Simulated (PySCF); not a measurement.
# Dipole response of Rn²⁺ (radon, charge +2)

[Xe] 4f14 5d10 6s2 6p4, high-spin 3P determinant. Calculation: PySCF 2.14, in aug-cc-pwCVTZ-DK3; scalar relativity by spin-free X2C-1e. Coupled (time-dependent) response in atomic units; α is the mean over directions.

```json
{"method": "UHF", "mean α (bohr³)": "15.19", "α xx, yy, zz": "14.93, 15.72, 14.93", "C₆ (like pair)": "130.4", "S(−4)": "34.27"}
```

S(−4) is the Cauchy moment in α(ω) = α(0) + S(−4) ω² + …

Spin-orbit coupling is absent.

α(iu) at UHF:

| u (hartree) | α(iu) (bohr³) |
| --- | --- |
| 0 | 15.19 |
| 0.0500 | 15.11 |
| 0.100 | 14.86 |
| 0.200 | 13.95 |
| 0.300 | 12.70 |
| 0.500 | 10.00 |
| 0.750 | 7.301 |
| 1.00 | 5.489 |
| 1.50 | 3.471 |
| 2.00 | 2.450 |
| 3.00 | 1.454 |
| 5.00 | 0.6967 |

A single London oscillator, α(iu) = α/(1 + u²/ω²), gives C₆ = (3/4) ω α². Matching the computed C₆ needs ω = 4 × 130.4 / (3 × 15.19²) = 0.754 hartree.

For an ion, C₆ is the dispersion term alone; charge-induced terms of lower order in 1/R come first.

The components differ because the open shell of this determinant is not spherical; for a pure term their mean is the scalar polarisability.

Spin-orbit coupling is strong in this species (close to jj coupling), so the high-spin LS determinant is a model state, not a physical level.
